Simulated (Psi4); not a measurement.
HKO, singlet, geometry from GFN2-xTB (such geometries of metal compounds can be far from the true shape).

Psi4 was given this input:
```
memory 2 GB

molecule mol {
0 1
K    -0.515992   -0.253325   -0.435053
O     1.047786    0.444316    0.880931
H     1.421565    1.258641    1.218564
}

set {
  basis 3-21g
  reference rks
}

energy('b3lyp')
print_variables()
```

**Question.** What does this run give for the dipole moment, nuclear repulsion energy, total energy, number of basis functions?

**Answer.** 
- dipole moment = 5.25 D
- nuclear repulsion energy = 45.0606 Eh
- total energy = -672.2802 Eh
- number of basis functions = 28
